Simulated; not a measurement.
Exchange energies: the exact (Fock) value of the Kohn-Sham orbitals and density-functional approximations, in hartree. Species: Sb4+ [Kr] 4d10 5s1; Rf3+ [Rn] 5f14 7s1; Ne [Ne]; Tl3+ [Xe] 4f14 5d10. All-electron calculation, non-relativistic Kohn-Sham, exchange-only PBE, spin-polarised, spherical densities, point nucleus. Program: a radial shooting solver on a logarithmic mesh with Libxc functionals. Every spin shell is full or empty, so the densities are truly spherical. Functionals are evaluated on that one density, not self-consistently.

functional      Sb4+      Rf3+        Ne      Tl3+
exact       -162.645  -527.239  -12.0195  -351.435
LDA          -154.74   -509.57   -10.976   -338.09
PBEsol       -158.94   -518.85   -11.606   -345.11
revPBE       -162.14   -525.98   -12.077   -350.49
RPBE         -162.23   -526.12   -12.100   -350.60
WC           -161.21   -524.42   -11.851   -349.21
SOGGA        -158.92   -518.81   -11.599   -345.08
G96          -163.18   -529.87   -12.082   -353.03
APBE         -163.10   -528.36   -12.162   -352.23
SCAN         -162.89   -527.24   -12.093   -351.59
MS2          -161.66   -523.74   -12.101   -349.06

Cost: 4 timed runs behind this took 0.09 to 0.33 s of wall time each, on one thread (processor not recorded).
